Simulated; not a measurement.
Question: Successive ionisation energies (eV) of one element, from differences of total energies of ions in their ground configurations, starting at charge 0: 5.998, 12.328, 17.467, 28.828, 61.372, 73.710, 86.453, 99.564, 113.01, 126.78. Calculated with a radial shooting solver on a logarithmic mesh with Libxc functionals: Dirac Kohn-Sham, BLYP, spin-unpolarised, spherical densities, finite nucleus; open shells are shared between the two j in proportion to 2j + 1; Fermi nuclear charge, rms radius 5.7848 fm. Which element is it?

Answer: Thorium (Z = 90). The first species listed is Th in [Rn] 6d2 7s2, the last Th9+ in [Hg] 6p1.

Timing: 11 timed runs behind this took 0.18 to 3.8 s of wall time each (median 0.19 s), on one thread (processor not recorded).
